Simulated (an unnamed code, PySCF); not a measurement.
Species: HBNH (iminoborane), net charge 0, in a bent triplet state (an excited state; the ground state is a linear singlet). 
Geometry from a B3LYP-D3(BJ)/def2-TZVP (unnamed code) optimisation:
```
N
H 1 1.0139
B 1 1.3790 2 138.96
H 3 1.2126 1 113.47 2 -12.85
```
Charge 0, spin multiplicity 3.

Dipole moments at this geometry, in debye (magnitudes).

| level | program | dipole (D) |
|---|---|---|
| SVWN5/def2-TZVPD | PySCF | 1.72 |
| revPBE/def2-TZVPD | unnamed code | 1.68 |
| BP86/def2-TZVPD | PySCF | 1.68 |
| r2SCAN/def2-TZVPD | unnamed code | 1.69 |
| PW6B95/def2-TZVPD | PySCF | 1.68 |
| HSE06/def2-TZVPD | unnamed code | 1.72 |
| CAM-B3LYP/def2-TZVPD | unnamed code | 1.72 |
| wB97M-V/def2-TZVPD | unnamed code | 1.76 |
| wB97X-V/def2-TZVPD | unnamed code | 1.77 |
| CCSD(T)/aug-cc-pVDZ | unnamed code | 1.79 |
